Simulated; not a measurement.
Ligand exchange: C3H9NZn + C2H4F2O → C2H7NZn + C3H6F2O

Species: C3H9NZn `[CH3][Zn][N](C)C`, singlet; C2H4F2O `COC(F)F`, singlet; C2H7NZn `C[N](C)[ZnH]`, singlet; C3H6F2O `CCOC(F)F`, singlet. The partners trade CH3 for H: Zn–CH3 and C–H bonds give way to Zn–H and C–CH3.

Shapes, held fixed at every level: PBE0-D4/def2-TZVP. Flexible molecules stand in one conformer, not always the lowest. Programs: an electronic-structure code. Electronic energies: no zero-point or thermal term.

Question: Estimate ΔE of this reaction.

Answer: wB97M-V/def2-TZVPP gives ΔE = +16.8 kJ/mol; the levels span +9.4 to +19.3. The median of the levels is +17.4. No measured value is set beside it here. Relativity is left out for Zn. Core time is wall time times threads, on shared x86 and Arm servers, and rough.

```tsv
level	kind	ΔE (kJ/mol)	core time (sum over the molecules)
HF/def2-TZVPP	Hartree–Fock	+9.4	–
PBE-D4/def2-TZVPP	GGA	+19.3	42 s
r2SCAN-D4/def2-TZVPP	meta-GGA	+18.5	75 s
B3LYP-D4/def2-TZVPP	global hybrid	+17.4	79 s
PBE0-D4/def2-TZVPP	global hybrid	+17.4	49 s
wB97X-V/def2-TZVPP	range-separated hybrid	+15.1	2.2 min
wB97M-V/def2-TZVPP	range-separated hybrid	+16.8	3.1 min
```

Run times: 30 timed runs behind this (inputs of 9 to 14 atoms) took 2.1 s to 4.5 min of wall time each (median 6.8 s), on 2 to 4 threads of various AMD EPYC and Arm Neoverse processors (where recorded), plus one NVIDIA H100 GPU for 3 of the runs. Some hosts and some GPUs were shared with other jobs. The program was a development build.
